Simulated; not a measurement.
The gradient vanishes at this geometry of TaO2Cl (point group C2v).

```xyz
4

Ta     0.0457     0.0791     0.0000
O      1.7879     0.2288     0.0000
O     -0.6958     1.6627     0.0000
Cl    -1.1378    -1.9707     0.0000
```
Charge 0, spin multiplicity 1.

Problem. A frequency calculation with PBE-D3(BJ)/def2-TZVP with def2 ECPs, restricted follows. What does it show?

Solution. First-order saddle, 135i cm⁻¹. Modes (cm⁻¹): 135i, 131, 284, 386, 907, 954. The lowest imaginary mode moves mainly O2, O3. Stepping along it and relaxing lowers the energy by 8.30 kcal/mol: the bonds are kept, in a shape that is pyramidal, angles summing to 322° (that point against this one: Cl–Ta 2.32 against 2.37 Å; sorted bond angles differing by up to 17°), and the point group is then Cs (minimum). The finite-difference Hessian keeps the D3 coordination weights fixed. Spin–orbit coupling is left out, which matters for heavy atoms.
